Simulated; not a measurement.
Sm+, 61 electrons, occupied as [Xe] 4f(5/2: 6, 7/2: 0) 5d(3/2: 1, 5/2: 0) (not the ground configuration). All-electron calculation, Dirac Kohn-Sham, relativistic LDA (MacDonald-Vosko exchange, VWN5 correlation), spin-unpolarised, spherical densities, finite nucleus; Fermi nuclear charge, rms radius 5.0819 fm. Program: a radial shooting solver on a logarithmic mesh with Libxc functionals.

Normalised radial functions P(r) = r R(r) (large component), r in bohr:

r           5s1/2
0.002322   0.0767
0.003635   0.1041
0.005735   0.1338
0.008976   0.1540
0.01416    0.1426
0.02217    0.0687
0.03497   -0.0834
0.05474   -0.2322
0.08636   -0.1732
0.1352     0.1812
0.2133     0.3330
0.3338    -0.2268
0.5225    -0.4783
0.8243     0.4372
1.29       0.9922
2.036      0.5336
3.186      0.1003
5.027      0.0047
7.868      0.0000

5s1/2: eigenvalue -47.378 eV, 4 radial nodes at r = 0.0279, 0.110, 0.289, 0.688 bohr, <r> = 1.42 bohr, 90 % of the charge inside 2.05 bohr.

Timing: the run behind this took 0.14 s (wall time) on one thread (processor not recorded).
